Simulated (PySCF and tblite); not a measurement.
Results of a calculation; reference values are marked as such.
2 E/Z isomers of C₆H₄F₆, numbered alike:

| isomer | SMILES | descriptors |
| --- | --- | --- |
| A | [CH3:1]/[C:2](=[CH:3]\[C:4]([F:5])([F:6])[F:7])[C:8]([F:9])=[C:10]([F:11])[F:12] | 2=3 E |
| B | [CH3:1]/[C:2](=[CH:3]/[C:4]([F:5])([F:6])[F:7])[C:8]([F:9])=[C:10]([F:11])[F:12] | 2=3 Z |

Each isomer is a Boltzmann average at 298.15 K over at most 4 conformers: GFN2-xTB geometries, energies CAM-B3LYP/pcSseg-1 (D3(BJ) added where defined), GFN2-xTB thermal terms. Programs: PySCF with density fitting and tblite.

(1) Rank the isomers by free energy at 298.15 K.

(2) If they could interconvert freely, what would the mixture hold (chiral isomers as racemates)?

The search found a single conformer for at least one isomer; other rotamers may be missing. At least one structure keeps an imaginary mode at the tight-binding level.

Results:

(1) 
| isomer | ΔG (kcal/mol) | ΔE, lowest conformer | conformers | largest weight % | rms dipole (D) |
| --- | --- | --- | --- | --- | --- |
| A | 0.0 | 0.0 | 1 | 100 | 1.34 |
| B | 1.2 | 1.6 | 2 | 66 | 3.40 |

(2) A 88 %, B 12 %. A racemate gains RT ln 2.

Run time: the calculation behind this (16 atoms in its input) took 5.2 min of wall time on one thread of Arm Neoverse V1, with a peak memory of 1.2 GiB. The host was shared with other jobs, which can slow a run.
